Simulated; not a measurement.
Reaction (formal loss of a carbene): `N[CH](F)[SnH3]` → `[CH]F` + `[NH2][SnH3]`

Calculated with an electronic-structure code (gas phase, PBE0-D4/def2-TZVP geometries, no zero-point term in ΔE). CCSD(T)/CBS adds triple-zeta CCSD(T) − MP2 to the extrapolated MP2 energy (def2 sets, frozen cores). This one scheme is used for every species. Functionals use def2-TZVPP. B3LYP here is the variant with VWN-RPA as its local correlation; programs differ in this. Elements past krypton have def2 core potentials. For Sn outer-core shells are correlated without core-valence functions, which leaves a few kJ/mol of doubt a bond. Each species was taken in one conformer, which may not be the lowest.

```tsv
level	ΔE (kJ/mol)
PBE	361.0
B3LYP	333.9
HF/def2-TZVPP	284.9
MP2/def2-TZVPP	358.9
CCSD/def2-TZVPP	329.3
HF/def2-QZVPP	283.2
SCS-MP2/def2-QZVPP	340.9
HF/CBS(def2)	283.0
```

Problem. What does CCSD(T)/CBS give? (Best estimate.)

Solution. Computed: +338.8 kJ/mol. The listed levels differ from it by 22.2, -4.9, -53.9, 20.1, -9.5, -55.6, 2.1, -55.8 kJ/mol.

Largest T1 diagnostic among the species: 0.018.

The D4 term adds +11.1 kJ/mol with B3LYP and +5.9 kJ/mol with PBE0; it sums over pairs of atoms, weighted by their polarisabilities, and B3LYP, whose exchange is more repulsive, gets the larger term. In def2-TZVPP, CCSD(T) changes the Hartree–Fock value by +48.5 kJ/mol (the triples alone add +4.1 kJ/mol) and MP2 changes it by +73.9 kJ/mol.

CCSD(T)/CBS has its own doubt, a few kJ/mol and more with outer-core shells, so smaller differences from it don't rank the levels.

Wall-clock times of runs on species here (3 to 10 atoms): PBE0-D4/def2-TZVPP single point (3 runs), 0.71 to 2.3 s each; PBE0-D4/def2-TZVP relaxation (3 runs), 6 to 28 s each; MP2/def2-QZVPP single point (2 runs), 9.5 to 15 s each; CCSD(T)/def2-TZVPP single point (3 runs), 1.8 s to 2.4 min each. They ran on 2 to 4 threads of Arm Neoverse V2 (where recorded). Some hosts were shared, and the program was a development build.
